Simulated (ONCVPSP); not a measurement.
## What one change does to a pseudopotential (astatine (At), ONCV)

- Element: At
- Generator: ONCVPSP 4.0.1
- Type: optimised norm-conserving Vanderbilt (ONCV)
- Functional: LDA (Perdew-Wang 92)
- Relativity: scalar-relativistic
- Frozen core: [Xe] 4f14
- Valence charge: 17
- Reference configuration: 5d10 6s2 6p5
- Partial waves: 6s: rc 1.70 bohr, ncon 4, nbas 8, qcut 3.1 1/bohr, 2 projectors, debl 3.1 Ha; 6p: rc 1.75 bohr, ncon 4, nbas 8, qcut 3.8 1/bohr, 2 projectors, debl 0.5 Ha; 5d: rc 1.10 bohr, ncon 5, nbas 9, qcut 9.9 1/bohr, local
- Local potential: the d channel
- Core correction: Teter function, fcfact 2.25, rcfact 1.1

Change: d: rc 1.44.

Cutoffs: the cutoffs (Ha) at which the residual kinetic energy of the hardest occupied pseudo-wave falls to 1 and 0.1 mHa per electron; they do not see the model core or the augmentation charge, which bear on the density cutoff. Errors are all-electron minus pseudo energies relative to the spin-unpolarised reference configuration.

Task: Predict the effect on cutoff, ghosts and configuration errors.

Result: The potential gets softer (41 Ha and 114 Ha → 41 Ha and 66 Ha); both files keep a bound ghost (p, s); the lowest positive-energy flag moves from none to p at 57.7 eV; the errors of the 4 common tests hardly move; the range in which the p phases agree narrows (upper end 3.3 → 1.9). A larger radius leaves more room for a smooth pseudo-wave, so fewer plane waves are needed.

```csv
quantity,base,changed
"cutoff, loose",41 Ha,41 Ha
"cutoff, tight",114 Ha,66 Ha
loose cutoff by channel,"s 41 Ha, p 35 Ha, d 41 Ha","s 41 Ha, p 35 Ha, d 30 Ha"
bound ghosts,"s, p","s, p"
GHOST(+) flags under 300 eV,none,p at 57.7 eV
"error for 5d10 6s2 6p4, meV [ΔE 10.69 eV]",-5.3,-5.1
"error for 5d10 6s2 6p3, meV [ΔE 29.64 eV]",-15,-14
"error for 5d10 6s2 6p2, meV [ΔE 57.59 eV]",-26,-23
"error for 5d9 6s2 6p6, meV [ΔE 34.71 eV]",-230,-231
s: phases at 1.72 bohr within 0.05 rad from the reference energy up to (Ha; the scan ends near 5),to the end of the scan,to the end of the scan
p: phases at 1.77 bohr within 0.05 rad from the reference energy up to (Ha; the scan ends near 5),3.3,1.9
"rms error of d²Exc/dni dnj with the model core, mHa",3.57,3.54
```

 A true bound ghost makes a file unfit for plane-wave use even where its test errors are small: the radial tests pick states by their node count and pass the ghost by.

Cost: of two timed runs behind this, the shorter took 3.9 s of wall time and the longer 4.1 s, on one thread (processor not recorded).
